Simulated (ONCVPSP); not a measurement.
**Pseudopotential generation for francium: ONCV, Wu-Cohen, scalar-relativistic.**

ONCVPSP 4.0.1 was run on this input:

```
# ATOM AND REFERENCE CONFIGURATION
# atsym  z   nc   nv     iexc    psfile
  Fr 87.00   13    3  -118130      upf
#
#   n    l    f
    1    0    2.00
    2    0    2.00
    2    1    6.00
    3    0    2.00
    3    1    6.00
    3    2   10.00
    4    0    2.00
    4    1    6.00
    4    2   10.00
    4    3   14.00
    5    0    2.00
    5    1    6.00
    5    2   10.00
    6    0    2.00
    6    1    6.00
    7    0    1.00
#
# PSEUDOPOTENTIAL AND OPTIMIZATION
# lmax
    3
#
#   l,   rc,      ep,       ncon, nbas, qcut
    0    2.50    0.00    4    7    5.80
    1    3.10    0.00    4    7    4.90
    2    2.80    0.38    4    7    3.20
    3    2.30    0.17    3    7    4.20
#
# LOCAL POTENTIAL
# lloc, lpopt,  rc(5),   dvloc0
    4    4    1.65    0.00
#
# VANDERBILT-KLEINMAN-BYLANDER PROJECTORs
# l, nproj, debl
    0    2    1.90
    1    2    0.40
    2    2    2.70
    3    2    0.50
#
# MODEL CORE CHARGE
# icmod, fcfact, rcfact
    3    4.75    1.60
#
# LOG DERIVATIVE ANALYSIS
# epsh1, epsh2, depsh
   -3.00    5.00    0.02
#
# OUTPUT GRID
# rlmax, drl
    6.00    0.01
#
# TEST CONFIGURATIONS
# ncnf
    4
# nvcnf
#   n    l    f
    3
    6    0    2.00
    6    1    6.00
    7    0    0.00
#
    3
    6    0    2.00
    6    1    6.00
    7    0    0.50
#
    4
    6    0    2.00
    6    1    6.00
    7    0    0.00
    7    1    1.00
#
    3
    6    0    1.00
    6    1    6.00
    7    0    1.00
#
```

Command:

```bash
oncvpsp.x < Fr.dat > Fr.out
```

Output (shortened: citation, most of the input echo, consistency checks and plot data are left out):

```
ONCVPSP  (Optimized Norm-Conservinng Vanderbilt PSeudopotential)
scalar-relativistic version 4.0.1

#   n    l    f        energy (Ha)
    1    0    2.00    -3.7268357E+03
    2    0    2.00    -6.8176276E+02
    2    1    6.00    -5.7608632E+02
    3    0    2.00    -1.6816533E+02
    3    1    6.00    -1.3839712E+02
    3    2   10.00    -1.1039057E+02
    4    0    2.00    -4.0679272E+01
    4    1    6.00    -3.0940087E+01
    4    2   10.00    -2.0408059E+01
    4    3   14.00    -8.9750657E+00
    5    0    2.00    -8.1513968E+00
    5    1    6.00    -5.2745192E+00
    5    2   10.00    -2.1170093E+00
    6    0    2.00    -1.0486024E+00
    6    1    6.00    -4.5025556E-01
    7    0    1.00    -7.7432323E-02

Reference configufation results
  iterations    28
  all-electron total energy (Ha)   -2.42571157D+04

Begin loop to  construct optimized pseudo wave functions
and semi-local pseudopoentials for all angular momenta

Calculating optimized projector #   1

 for l=   0

    Fraction of norm inside rc  0.895890
    Optimizing pswf for qcut=   5.81 a_B^-1,  ecut=  16.86 Ha
    Residual kinetic energy error=  1.01D-07 Ha
 ERROR pspot:  first pseudo wave function has node,          program will stop
 ERROR pspot: try changing psp parameters for this l
```

The run stopped because the optimised pseudo-wave of the first projector has a node, so the radial equation cannot be inverted for a potential.

The run took about 0.3 s on one core of a shared server CPU.
